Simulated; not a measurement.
Ionisation ladder of francium, from Fr to Fr21+. Each ion is in the ground configuration listed by NIST, and IE = E(next ion) - E(this ion). Method: scalar-relativistic Kohn-Sham, PBEsol, spin-polarised, spherical densities, finite nucleus; open shells are filled with parallel spins first (spin-orbit coupling, left out, can overturn this in heavy ions); Fermi nuclear charge, rms radius 5.6951 fm; computed with a radial shooting solver on a logarithmic mesh with Libxc functionals.

species,configuration,"IE, Delta-SCF (eV)",-e(HOMO) (eV),HOMO,<r> HOMO (bohr),"IE, NIST (eV)",kind,error (eV)
Fr,[Rn] 7s1,4.112,2.384,7s up,5.39,4.073,exp.,+0.039
Fr+,[Rn],21.915,17.451,6p,2.23,22,semi-emp.,-0.485
Fr2+,[Hg] 6p5,31.184,26.492,6p down,2.15,34,semi-emp.,-2.316
Fr3+,[Hg] 6p4,40.792,35.967,6p down,2.07,39,theory,+1.692
Fr4+,[Hg] 6p3,53.889,48.558,6p up,2.00,50,theory,+3.889
Fr5+,[Hg] 6p2,64.768,59.326,6p up,1.95,67,theory,-2.232
Fr6+,[Hg] 6p1,75.777,70.303,6p up,1.90,80,theory,-4.223
Fr7+,[Hg],109.11,102.61,6s,1.60,106,theory,+3.1
Fr8+,[Xe] 4f14 5d10 6s1,123.84,117.18,6s up,1.57,120,theory,+3.8
Fr9+,[Xe] 4f14 5d10,181.91,171.44,5d,0.996,179,theory,+2.9
Fr10+,[Xe] 4f14 5d9,203.33,192.64,5d down,0.980,200,theory,+3.3
Fr11+,[Xe] 4f14 5d8,225.20,214.31,5d down,0.965,222,theory,+3.1
Fr12+,[Xe] 4f14 5d7,247.46,236.40,5d down,0.951,245,theory,+2.5
Fr13+,[Xe] 4f14 5d6,270.04,258.84,5d down,0.937,269,theory,+1.0
Fr14+,[Xe] 4f14 5d5,299.67,287.91,5d up,0.923,293,theory,+6.7
Fr15+,[Xe] 4f14 5d4,323.76,311.82,5d up,0.911,324,theory,-0.2
Fr16+,[Xe] 4f14 5d3,348.19,336.10,5d up,0.899,349,theory,-0.8
Fr17+,[Xe] 4f14 5d2,372.93,360.71,5d up,0.887,375,theory,-2.1
Fr18+,[Xe] 4f14 5d1,397.92,385.60,5d up,0.876,400,theory,-2.1
Fr19+,[Xe] 4f14,525.04,511.41,5p,0.779,530,theory,-5.0
Fr20+,[Kr] 4d10 4f14 5s2 5p5,553.06,539.44,5p down,0.772,560,theory,-6.9
Fr21+,[Kr] 4d10 4f14 5s2 5p4,581.00,567.46,5p down,0.766,590,theory,-9.0

Reference values: NIST Atomic Spectra Database (exp. = measured, semi-emp. = semi-empirical, theory = theoretical value adopted there). Errors are taken from the NIST values before rounding. The ionisation energy per charge of the ion left behind rises most, in proportion, at Fr+ ([Rn]), from 4.112 to 10.958 eV. Against the entries that are not theoretical the mean signed error is -2.7 % and the largest -6.9 %. Open shells are spherical and high-spin; term and fine-structure splittings are not resolved. Spin-orbit splitting is averaged out at the scalar-relativistic level.

Time and hardware: 23 timed runs behind this needed 0.27 to 3.8 s of wall time each (median 0.29 s), on one thread (processor not recorded).
